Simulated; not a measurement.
The plutonium ion Pu33+, 61 electrons, occupied as [Kr] 4d10 4f14 5s1.

Calculated with a radial shooting solver on a logarithmic mesh with Libxc functionals: non-relativistic Kohn-Sham, PBE, spin-polarised, spherical densities, point nucleus; open shells are filled with parallel spins first (spin-orbit coupling, left out, can overturn this in heavy ions); relativity is left out, which matters for an element this heavy.

Energy parts (hartree):
part                       energy
total                 -26515.6770
kinetic                26511.8338
electron-nucleus      -60599.3568
Hartree                 7984.3697
exchange-correlation    -412.5237

Orbitals (lengths in bohr, moments of r in powers of bohr; <r^-3> diverges for s and p1/2):
orbital,occ.,eigenvalue (hartree),<1/r>,<r^2>,<r>,<r^-3>
1s up,1,-3897.351,93.44,0.0003455,0.01608,-
1s down,1,-3897.338,93.44,0.0003455,0.01608,-
2s up,1,-708.7294,22.19,0.005293,0.06724,-
2s down,1,-708.7209,22.19,0.005293,0.06724,-
2p up,3,-687.4850,22.23,0.003884,0.05668,30120
2p down,3,-687.4762,22.23,0.003884,0.05668,30120
3s up,1,-205.9279,8.768,0.03169,0.1669,-
3s down,1,-205.9193,8.768,0.03169,0.1669,-
3p up,3,-195.4991,8.734,0.02886,0.1581,6876
3p down,3,-195.4902,8.734,0.02886,0.1581,6876
3d up,5,-176.0595,8.689,0.02176,0.1368,1256
3d down,5,-176.0511,8.689,0.02176,0.1368,1256
4s up,1,-77.44343,4.038,0.1381,0.3507,-
4s down,1,-77.42083,4.039,0.1380,0.3506,-
4p up,3,-72.56720,3.968,0.1376,0.3490,1848
4p down,3,-72.54400,3.970,0.1375,0.3488,1849
4d up,5,-63.48758,3.834,0.1341,0.3423,313.3
4d down,5,-63.46418,3.835,0.1339,0.3421,313.6
4f up,7,-50.92787,3.629,0.1200,0.3228,83.24
4f down,7,-50.90606,3.631,0.1198,0.3225,83.34
5s up,1,-39.62524,2.141,0.4673,0.6483,-
5s down,0,-39.51095,2.143,0.4664,0.6477,-

The highest occupied level is 5s up at -1078.3 eV. The electron density at the nucleus is 5.997e+05 e/bohr^3. The density falls to 0.001 e/bohr^3 at r = 1.29 bohr. The spin density at the nucleus is 656.4 e/bohr^3 (1s 1.2, 2s 0.4, 3s 0.2, 4s -1.0, 5s 655.6).

Run time: the run behind this took 0.18 s of wall time on one thread (processor not recorded).
